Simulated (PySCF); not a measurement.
Telling isomers of C7H4FNO apart by NMR

How the numbers were obtained: shielding tensors at PBE0/pcSseg-1 (GIAO), structure optimised with GFN2-xTB, in PySCF (one conformer, non-relativistic Hamiltonian, no solvent, fast rotation and ring inversion assumed for equivalent nuclei).

Referencing at the same level of theory: ¹H and ¹³C against TMS. Splittings of carbon signals by F and P are missing where no couplings were computed. Where no couplings were computed, multiplicities follow the n + 1 count of equivalent neighbours, and m marks all less simple cases (inequivalent or close neighbours, rings, F or P nearby). Shifts are as computed. Against solution values, carbons near 30 ppm lie about +3 ppm off and those near 130 ppm about +5 ppm. Of 1211 compounds with measured shifts, 218 miss one by over three times the rms of a fit or turn the order of signals round; such compounds aren't used in these exercises.

(1) Tabulate the signals of `Fc1cncc2occc12`, `N#CC1=C[C@@H]2C=C(F)[C@H]1O2`, `N#C[C@@]12C=C[C@@H]1[C@H](F)C2=O`, `Fc1cccc2cnoc12`, `O=C=Nc1ccccc1F`, `Fc1ccc2ncoc2c1` and their relative energies.

(2) What is the quickest way to tell Fc1cccc2cnoc12 from Fc1ccc2ncoc2c1?

(3) What is the quickest way to tell N#CC1=C[C@@H]2C=C(F)[C@H]1O2 from Fc1ccc2ncoc2c1?

(4) What is the quickest way to tell O=C=Nc1ccccc1F from Fc1ccc2ncoc2c1?

## Answers

(1) 
```json
{"SMILES": "Fc1cncc2occc12", "carbon types": "3×C 4×CH", "δC": "162.2, 159.5, 152.3, 135.4, 134.7, 129.5, 109.6", "δH": "9.04 (s, 1H), 8.78 (m, 1H), 7.79 (m, 1H), 7.27 (m, 1H)", "E rel. (kcal/mol)": "16.3"}
{"SMILES": "N#CC1=C[C@@H]2C=C(F)[C@H]1O2", "carbon types": "3×C 4×CH", "δC": "200.2, 174.6, 139.3, 119.2, 118.8, 87.4, 86.7", "δH": "8.14 (d, 1H), 6.10 (m, 1H), 5.46 (m, 1H), 4.90 (m, 1H)", "E rel. (kcal/mol)": "77.8"}
{"SMILES": "N#C[C@@]12C=C[C@@H]1[C@H](F)C2=O", "carbon types": "3×C 4×CH", "δC": "197.7, 152.2, 142.7, 117.4, 96.2, 57.0, 48.1", "δH": "6.83 (m, 1H), 6.40 (d, 1H), 5.46 (m, 1H), 3.56 (m, 1H)", "E rel. (kcal/mol)": "78.1"}
{"SMILES": "Fc1cccc2cnoc12", "carbon types": "3×C 4×CH", "δC": "158.4, 156.7, 149.4, 133.6, 129.7, 121.8, 120.7", "δH": "8.75 (m, 1H), 7.82 (d, 1H), 7.61 (m, 1H), 7.59 (m, 1H)", "E rel. (kcal/mol)": "35.5"}
{"SMILES": "O=C=Nc1ccccc1F", "carbon types": "3×C 4×CH", "δC": "168.2, 132.2, 131.1, 130.5, 130.3, 127.7, 121.8", "δH": "7.51 (m, 1H), 7.46 (m, 1H), 7.41 (m, 1H), 7.40 (m, 1H)", "E rel. (kcal/mol)": "0.0"}
{"SMILES": "Fc1ccc2ncoc2c1", "carbon types": "3×C 4×CH", "δC": "169.8, 157.4, 157.0, 143.5, 127.2, 118.4, 104.2", "δH": "8.21 (m, 1H), 7.90 (s, 1H), 7.59 (m, 1H), 7.54 (m, 1H)", "E rel. (kcal/mol)": "5.1"}
```

Energies are electronic energies at PBE0/pcSseg-1 on these geometries, without zero-point or thermal terms, each for the one conformer computed, which needn't be the lowest.

(2) Both give the same number of carbon signals, with the same numbers of each carbon type, so the positions decide. The first has a ring-fusion aromatic carbon (C) at 133.6 ppm, the second an aromatic CH at 104.2 ppm. Their most deshielded carbons lie at 158.4 and 169.8 ppm. In the proton spectra the most deshielded non-exchanging signals are 8.75 (m, 1H) and 8.21 (m, 1H).

(3) Both give the same number of carbon signals, with the same numbers of each carbon type, so the positions decide. The first has a fully substituted alkene carbon (C) at 200.2 ppm, the second an aromatic carbon bearing fluorine (C) at 169.8 ppm.

(4) Both give the same number of carbon signals, with the same numbers of each carbon type, so the positions decide. The first has an aromatic carbon bearing nitrogen (C) at 127.7 ppm, the second an aromatic CH between two ring heteroatoms at 157.0 ppm. Their most deshielded carbons lie at 168.2 and 169.8 ppm. In the proton spectra the most deshielded non-exchanging signals are 7.51 (m, 1H) and 8.21 (m, 1H).

Run times: 6 timed runs behind this (PBE0/pcSseg-1 NMR shielding; inputs of 14 atoms) took 29 to 58 s of wall time each (median 47 s), on one thread of various Arm Neoverse and Intel Xeon processors (where recorded). Some hosts were shared with other jobs.
